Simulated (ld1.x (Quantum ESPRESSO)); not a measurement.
## Cm TM semilocal: all-electron and pseudo phase curves

```json
{
  "Element": "curium (Cm)",
  "Generator": "ld1.x (Quantum ESPRESSO) 7.5",
  "Type": "norm-conserving Troullier–Martins (semilocal form)",
  "Functional": "LDA (PZ)",
  "Relativity": "scalar-relativistic",
  "Frozen core": "[Rn]",
  "Valence charge": "10",
  "Reference configuration": "5f7 6d1 7s2 7p0",
  "Partial waves": "7s (bound): rc 3.45 bohr; 7p (bound, empty): rc 3.85 bohr; 6d (bound): rc 2.65 bohr; 5f (bound): rc 1.10 bohr",
  "Local potential": "the f channel",
  "Core correction": "none"
}
```

The phase is arctan(r·u′/u) with u = r·R(r), unwrapped; energies in Ry, scanned from -3 to 5 Ry. A pole is an energy at which the radial function vanishes at the test radius. The pseudo phase is shifted by a multiple of π to meet the all-electron one at the reference energy, and phase errors are pseudo minus all-electron; the curves can meet again beyond the range given. Levels narrower than the energy grid can be missing from the lists of poles. n/a: not evaluated, since a narrow level or a reset projector energy made the automatic matching unsafe.

```csv
channel,radius (bohr),reference energy (Ry),"poles, all-electron","poles, pseudo",unbroken range about the reference energy with phases within 0.05 rad,phase error 1 Ry above the reference energy (rad)
s,4.18,-0.35,"0.21, 3.66","0.20, 2.75",below 1.0,-0.015
p,4.18,-0.09,"-1.90, 1.11, 4.94","0.92, 3.09",-1.8 to 1.0,-0.045
d,4.18,-0.16,"0.07, 2.61","0.07, 2.55",below 1.0,-0.012
f,4.18,-0.51,"1.79, 4.91","1.79, 4.91",n/a,n/a
```

Phases in the p channel:

```tsv
E (Ry)	all-electron	pseudo
-3.00	1.423	-1.717
-2.76	1.415	-1.724
-2.52	1.405	-1.732
-2.28	1.392	-1.742
-2.04	1.359	-1.753
-1.80	-1.737	-1.767
-1.56	-1.772	-1.785
-1.32	-1.799	-1.807
-1.08	-1.831	-1.839
-0.84	-1.878	-1.885
-0.60	-1.956	-1.961
-0.36	-2.109	-2.113
-0.12	-2.534	-2.534
0.12	-3.680	-3.696
0.36	-4.331	-4.357
0.60	-4.542	-4.573
0.84	-4.642	-4.683
1.08	-4.705	-4.764
1.32	-4.754	-4.851
1.56	-4.798	-5.000
1.80	-4.845	-5.570
2.04	-4.907	-7.272
2.28	-5.006	-7.631
2.52	-5.221	-7.742
2.76	-5.939	-7.800
3.00	-7.127	-7.841
3.24	-7.507	-7.874
3.48	-7.644	-7.907
3.72	-7.715	-7.943
3.96	-7.759	-7.992
4.20	-7.790	-8.074
4.44	-7.815	-8.273
4.68	-7.835	-9.233
4.92	-7.852	-10.512
```

The run behind this needed 4.5 s of wall time on one thread (processor not recorded).
